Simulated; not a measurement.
CH$_{5}$FNNbS (`[CH3][Nb]([NH2])([F])=[S]`). The species carries charge 0 and has multiplicity 1. Nb: def2 effective core potential.

Z-matrix (Å, degrees):
```
C
Nb 1 2.139
H 1 1.095 2 109.0
H 1 1.092 2 112.2 3 -120.0
H 1 1.096 2 109.4 3 118.9
N 2 1.945 1 105.4 3 179.0
F 2 1.870 1 107.2 3 -57.8
S 2 2.139 1 105.2 3 65.6
H 6 1.013 2 122.8 1 77.8
H 6 1.010 2 126.4 1 -108.7
```

(1) List the harmonic frequencies (cm⁻¹, unscaled) at PBE0-D4/def2-TZVP. (Best estimate.)

(2) Is this a minimum?

(3) Give the ideal-gas thermochemistry at 298.15 K and 1 bar (rigid rotor, harmonic oscillator; point group C1, symmetry number 1).

(4) Rotational constants (cm⁻¹)?

## Answers

(1) Computed: 142, 152, 159, 170, 175, 187, 354, 517, 534, 542, 571, 584, 631, 692, 723, 1185, 1408, 1415, 1535, 3022, 3107, 3139, 3553, 3660.

(2) Yes, all 24 modes are real.

(3) Zero-point energy 168.4 kJ/mol; H(298) − E = 192.6 kJ/mol; entropy 373.4 J/(mol·K), of which translation 173.3, rotation 116.4, vibration 83.7; G(298) − E = 81.3 kJ/mol.

(4) 0.09148, 0.06604, 0.06447.

Wall-clock times of runs on this molecule (10 atoms): PBE0-D4/def2-TZVP relaxation, 21 s; PBE0-D4/def2-TZVP vibrational analysis, 1.8 min. They ran on 4 threads of Intel Xeon Platinum 8581C. The hosts were shared, and the program was a development build.
